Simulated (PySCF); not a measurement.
Al(Vi)(NH2)(NMe2), SMILES C=[CH][Al]([NH2])[N](C)C (C4H11AlN2) (GFN2-xTB optimised geometry):

```
18

Al     0.220     0.150     0.000
C     -0.822    -1.537     0.019
C     -0.212    -2.713    -0.110
H     -1.905    -1.556     0.145
H     -0.736    -3.661    -0.098
H      0.859    -2.781    -0.239
N      2.000     0.150     0.000
H      2.575    -0.673     0.124
H      2.612     0.942    -0.142
N     -0.687     1.711     0.000
C     -2.118     1.816    -0.205
C     -0.077     3.010     0.199
H     -2.612     2.278     0.659
H     -2.350     2.425    -1.089
H     -2.533     0.819    -0.353
H     -0.227     3.661    -0.672
H     -0.501     3.518     1.075
H      0.993     2.881     0.358
```

Calculation: PBE0/def2-SVP in PySCF 2.14.0.

Task: What are the frontier orbital energies and the dipole moment?

Result: HOMO-2 -7.82 eV, HOMO-1 -7.05 eV, HOMO -5.81 eV, LUMO -0.24 eV, LUMO+1 0.71 eV; dipole moment 0.90 D.

On the same geometry PBE/def2-SVP in PySCF gives HOMO-2 -6.54 eV, HOMO-1 -5.62 eV, HOMO -4.52 eV, LUMO -1.14 eV, LUMO+1 -0.13 eV; dipole moment 0.97 D.

Meta-Löwdin charges at PBE0/def2-SVP: Al1 0.81, C2 -0.36, C3 -0.19, H4 0.10, H5 0.10, H6 0.09, N7 -0.70, H8 0.21, H9 0.21, N10 -0.43, C11 -0.18, C12 -0.18, H13 0.08, H14 0.08, H15 0.10, H16 0.08, H17 0.08, H18 0.09.
